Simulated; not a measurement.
The numbers below are computed, except where a source is named.
Exchange energies: the exact (Fock) value of the Kohn-Sham orbitals and density-functional approximations, as 100 (|E| - |E exact|)/|E exact|, negative where the magnitude is too small. Species: Zr4+ [Kr]; Ag [Kr] 4d10 5s1; Mn [Ar] 3d5 4s2; Mg [Ne] 3s2. Level of theory: non-relativistic Kohn-Sham, PBE, spin-polarised, spherical densities, point nucleus (a radial shooting solver on a logarithmic mesh with Libxc functionals). Every spin shell is full or empty, so the densities are truly spherical. Functionals are evaluated on that one density, not self-consistently.

functional	Zr4+	Ag	Mn	Mg
exact (hartree)	-109.439	-143.872	-50.8762	-15.9554
LDA	-5.39	-4.93	-6.41	-8.53
B88	+0.02	+0.07	+0.25	+0.16
RPBE	-0.22	-0.18	+0.13	+0.31
PW91	-0.03	+0.04	+0.18	+0.04
PW86	-0.08	-0.11	+0.50	+0.83
OPTX	+0.95	+1.21	+0.63	+0.08
WC	-0.98	-0.84	-1.02	-1.60
AM05	-4.97	-4.58	-5.76	-7.33
B86b	0.00	+0.05	+0.30	+0.30
EV93	-0.14	-0.21	+0.70	+1.93
TPSS	-0.19	-0.22	+0.26	+0.46
SCAN	+0.22	+0.22	+0.40	+0.35
TASK	-2.36	-2.26	-2.73	-2.91

Timing: 4 timed runs behind this took 0.15 to 0.24 s of wall time each, on one thread (processor not recorded).
